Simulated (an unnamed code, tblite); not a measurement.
Species of one formula, InSn20H30 (doublet), each relaxed with PBE-D4/def2-SVP in the unnamed code.

In the def2 sets In, Sn take a core potential; there is no spin–orbit coupling. The xTB rows come from tblite. Single mean-field runs in def2-SVP, def2-mTZVP are fitted with def2-universal-jkfit.

Other spin states weren't relaxed.

A: InSn₂₀H₃₀, a doped nanocrystal cut from the lattice of tin (In on a surface site)

```xyz
51

In    0.8450    2.1979    1.7660
Sn    4.3479   -1.7415   -1.6902
Sn   -0.4696    4.4802   -2.3336
Sn    3.8730    2.9620   -1.6842
Sn    0.4480    0.1747   -2.8679
Sn   -3.1307    0.0838    0.0011
Sn    0.9086   -1.8459    1.3447
Sn   -2.7439   -4.4729    0.1387
Sn   -2.7935   -1.9928    4.0659
Sn   -1.1082    2.2606   -3.9458
Sn   -3.9269   -2.3232   -1.2364
Sn    3.2422    0.5245   -2.9559
Sn    0.0453   -4.1437   -0.0886
Sn    3.7197   -1.7814    1.0524
Sn    2.2659    5.0094   -2.7749
Sn   -0.9915    3.9621    0.3944
Sn    3.4675    2.9315    1.1080
Sn   -0.3140    0.2619   -0.1421
Sn   -3.8614    0.2352    2.7132
Sn    0.0238   -1.9749    4.0232
Sn   -3.5579   -4.4110    2.8354
H     6.0686   -1.8226   -1.9233
H     3.6664   -3.1732   -2.4022
H    -1.4160    5.8581   -2.8316
H     5.5351    3.3165   -2.0818
H    -0.0346   -1.3957   -3.4570
H    -3.8084    1.4120   -0.9004
H     0.3235    1.6278    3.3371
H    -3.2097   -5.9868   -0.5898
H    -3.3525   -2.0048    5.7179
H    -0.7191    2.5610   -5.6118
H    -2.7878    1.8242   -3.8629
H    -3.3960   -2.2974   -2.8905
H    -5.6594   -2.4652   -1.2440
H     3.7651    0.5530   -4.6201
H     0.4756   -3.9025   -1.7563
H     0.9164   -5.5453    0.4659
H     4.3564   -3.2135    1.8055
H     4.3990   -0.4175    1.8788
H     2.5297    5.1578   -4.4874
H     2.6978    6.5344   -2.0603
H    -0.8720    5.4967    1.2319
H    -2.6509    3.4615    0.5692
H     3.7567    4.5861    1.5796
H     4.7407    2.0044    1.8439
H    -3.2235    1.6984    3.3951
H    -5.5870    0.2710    2.9149
H     0.7084   -0.6898    4.9624
H     0.6050   -3.4738    4.6915
H    -5.2801   -4.6300    2.9122
H    -2.8366   -5.7414    3.6899
```

B: InSn₂₀H₃₀, a doped nanocrystal cut from the lattice of tin (In on an inner site)

```xyz
51

In   -0.3396    0.6487    0.2971
Sn    3.7853    1.8124   -2.5408
Sn   -3.3953   -1.7202   -3.4505
Sn   -0.3696    1.5219   -4.7995
Sn    0.6318   -1.4755   -1.4237
Sn   -1.3686   -1.8142    1.4583
Sn    1.9288    1.6640    1.5733
Sn   -2.5163    2.0077   -0.8078
Sn    2.5923   -2.5178    3.5220
Sn   -0.3146    0.6148    5.3215
Sn   -1.2404   -3.2804   -2.5230
Sn    0.4631   -3.8181    2.2193
Sn    1.7371    0.1292   -3.5262
Sn    3.7539   -0.4467    1.9969
Sn    2.9908    3.4221   -0.3663
Sn   -2.3748   -0.2739   -5.6473
Sn   -4.4413    0.0884   -1.5556
Sn   -1.5788    3.3927   -3.0785
Sn   -2.4007   -0.3423    3.6780
Sn    1.1189    2.6996    4.0672
Sn    1.4759   -1.4818    5.8961
H     4.3706    2.7948   -3.8538
H     5.1081    0.8070   -2.0319
H    -4.6741   -2.7652   -4.0115
H     0.3117    2.3319   -6.1869
H     1.9368   -2.3426   -0.6451
H    -2.7129   -2.4730    0.5566
H    -3.2551    3.1486    0.2851
H     3.8102   -3.6929    3.9458
H    -1.0447    1.1838    6.8007
H    -0.5181   -4.1109   -3.8734
H    -1.7109   -4.4874   -1.3680
H     0.9530   -4.7266    0.8263
H    -0.3079   -4.9245    3.3192
H     2.4536   -0.9639   -4.6938
H     4.2992   -1.0688    0.4692
H     5.1663    0.1094    2.8494
H     4.3267    4.3913    0.1807
H     1.7379    4.5065   -0.8937
H    -1.7359   -1.3703   -6.8352
H    -3.6407    0.6372   -6.4166
H    -5.8532    0.8287   -2.2555
H    -4.9770   -0.7763   -0.1440
H    -2.8530    4.2037   -3.9386
H    -0.4270    4.6006   -2.5977
H    -3.2773    0.9917    2.9827
H    -3.5452   -1.2842    4.5963
H     0.1078    4.0944    3.8526
H     2.4564    3.1681    5.0738
H     0.6403   -2.7504    6.7398
H     2.7163   -0.8913    6.9571
```

**Question.** Estimate their order by electronic energy at PBE0-D4/def2-SVP, counted from the lowest.

**Answer.** B (0.0) < A (11.0), in kJ/mol.

**Question.** Do the other levels pick the same lowest one?

**Answer.** All that were run do. Energies above each level's lowest (kJ/mol):

```
               level     A    B
            GFN1-xTB  32.1  0.0
            GFN2-xTB  24.9  0.0
     PBE-D4/def2-SVP  10.5  0.0
  revPBE-D4/def2-SVP   8.8  0.0
  r2SCAN-D4/def2-SVP  11.0  0.0
r2SCAN-D4/def2-mTZVP  11.5  0.0
    PBE0-D4/def2-SVP  11.0  0.0
```
Point groups (tolerance 0.1 Å): A not assigned, B not assigned.

Wall times with 51 atoms in the input: revPBE-D4/def2-SVP single point in the unnamed code (2 runs), 13 to 16 s each on one NVIDIA H100 GPU, with 4 threads; r2SCAN-D4/def2-SVP single point in the unnamed code (2 runs), 16 to 19 s each on one NVIDIA H100 GPU, with 4 threads; PBE-D4/def2-SVP single point in the unnamed code (2 runs), 17 to 19 s each on one NVIDIA H100 GPU, with 4 threads; r2SCAN-D4/def2-mTZVP single point in the unnamed code (2 runs), 22 to 23 s each on one NVIDIA H100 GPU, with 4 threads; PBE0-D4/def2-SVP single point in the unnamed code (2 runs), 32 to 33 s each on one NVIDIA H100 GPU, with 4 threads. They ran on 4 threads of AMD EPYC 7R13, plus one NVIDIA H100 GPU. Each time covers all that its run computed. The hosts and some GPUs were shared, and the unnamed code was a development build.
